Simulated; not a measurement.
Species: neutral protactinium. Configuration: [Rn] 5f2 6d1 7s2.

All-electron calculation, scalar-relativistic Kohn-Sham, PBEsol, spin-polarised, spherical densities, finite nucleus; open shells are filled with parallel spins first (spin-orbit coupling, left out, can overturn this in heavy ions); Fermi nuclear charge, rms radius 5.6995 fm. Program: a radial shooting solver on a logarithmic mesh with Libxc functionals.

Energy parts (hartree):
| part | energy |
|---|---|
| total | -27183.9387 |
| kinetic | 31784.0220 |
| electron-nucleus | -68657.2396 |
| Hartree | 10145.1535 |
| exchange-correlation | -455.8746 |

Orbitals (lengths in bohr, moments of r in powers of bohr; <r^-3> diverges for s and p1/2):
| orbital | occ. | eigenvalue (hartree) | <r^-3> | <1/r> | <r^4> |
|---|---|---|---|---|---|
| 1s up | 1 | -4147.231 | - | 120.2 | 2.079e-07 |
| 1s down | 1 | -4147.231 | - | 120.2 | 2.079e-07 |
| 2s up | 1 | -772.2917 | - | 28.32 | 0.00002862 |
| 2s down | 1 | -772.2912 | - | 28.32 | 0.00002862 |
| 2p up | 3 | -644.5395 | 45320 | 23.81 | 0.00002574 |
| 2p down | 3 | -644.5390 | 45320 | 23.81 | 0.00002574 |
| 3s up | 1 | -194.2380 | - | 10.45 | 0.001011 |
| 3s down | 1 | -194.2324 | - | 10.45 | 0.001011 |
| 3p up | 3 | -158.6517 | 10940 | 9.180 | 0.001195 |
| 3p down | 3 | -158.6460 | 10940 | 9.180 | 0.001195 |
| 3d up | 5 | -127.1250 | 1229 | 8.529 | 0.0009213 |
| 3d down | 5 | -127.1204 | 1229 | 8.529 | 0.0009212 |
| 4s up | 1 | -49.09938 | - | 4.558 | 0.02059 |
| 4s down | 1 | -49.09525 | - | 4.558 | 0.02059 |
| 4p up | 3 | -37.46120 | 2860 | 4.022 | 0.02844 |
| 4p down | 3 | -37.45761 | 2859 | 4.022 | 0.02844 |
| 4d up | 5 | -25.53295 | 291.9 | 3.633 | 0.03596 |
| 4d down | 5 | -25.52903 | 291.8 | 3.633 | 0.03595 |
| 4f up | 7 | -12.82159 | 64.74 | 3.287 | 0.04258 |
| 4f down | 7 | -12.81576 | 64.74 | 3.287 | 0.04252 |
| 5s up | 1 | -10.81579 | - | 2.044 | 0.3801 |
| 5s down | 1 | -10.79583 | - | 2.046 | 0.3787 |
| 5p up | 3 | -7.24265 | 664.8 | 1.765 | 0.6281 |
| 5p down | 3 | -7.21605 | 667.1 | 1.768 | 0.6250 |
| 5d up | 5 | -3.43291 | 54.60 | 1.456 | 1.329 |
| 5d down | 5 | -3.39825 | 54.89 | 1.459 | 1.320 |
| 5f up | 2 | -0.10379 | 4.637 | 0.8532 | 29.74 |
| 5f down | 0 | -0.06117 | 4.607 | 0.8474 | 38.33 |
| 6s up | 1 | -1.69495 | - | 0.8715 | 9.296 |
| 6s down | 1 | -1.64949 | - | 0.8709 | 9.325 |
| 6p up | 3 | -0.84075 | 106.5 | 0.6933 | 22.92 |
| 6p down | 3 | -0.79755 | 105.8 | 0.6915 | 23.30 |
| 6d up | 1 | -0.09968 | 3.586 | 0.3982 | 302.9 |
| 6d down | 0 | -0.06986 | 3.182 | 0.3779 | 434.7 |
| 7s up | 1 | -0.16238 | - | 0.3082 | 530.5 |
| 7s down | 1 | -0.14073 | - | 0.2964 | 627.2 |

The highest occupied level is 6d up at -2.713 eV. Summed over all electrons, <r^2> = 106.0 bohr^2, which gives a Langevin (diamagnetic) susceptibility term of -84 x 10^-6 cm^3/mol. Spin moment in Bohr magnetons: 3. For comparison, the ionisation energy in NIST's Atomic Spectra Database is 5.9 eV (semi-empirical). In exact Kohn-Sham theory the highest level is minus the ionisation energy, but local and semilocal functionals leave it too shallow, through self-interaction and a potential that decays too fast; potentials with the right tail come closer.

The calculation behind this took 0.38 s on one thread (processor not recorded).
